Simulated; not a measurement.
CClNSi, SMILES `[C-]#[N+][Si]Cl` (charge 0, multiplicity 1).

Cartesian coordinates (Å):
SMILES: Cl[Si][N+]#[C-]
```xyz
4

C     -1.9143    -0.3765    -0.0752
N     -0.8017     0.0055    -0.0158
Si     0.6725     0.9568     0.1061
Cl     2.0434    -0.5859    -0.0152
```
Charge 0, multiplicity 1.

Question: Give the natural occupations of the active orbitals, the CASSCF energy and the corrected energy for frozen-core SC-NEVPT2@CASSCF(6e,6o)/cc-pVTZ // PBE0-D3(BJ)/def2-TZVP.

Answer: 
```json
{
  "natural_occupations": "1.98, 1.96, 1.96, 0.04, 0.04, 0.02",
  "CASSCF energy": "-840.9318 Ha",
  "corrected_energy": "-841.4024 Ha"
}
```
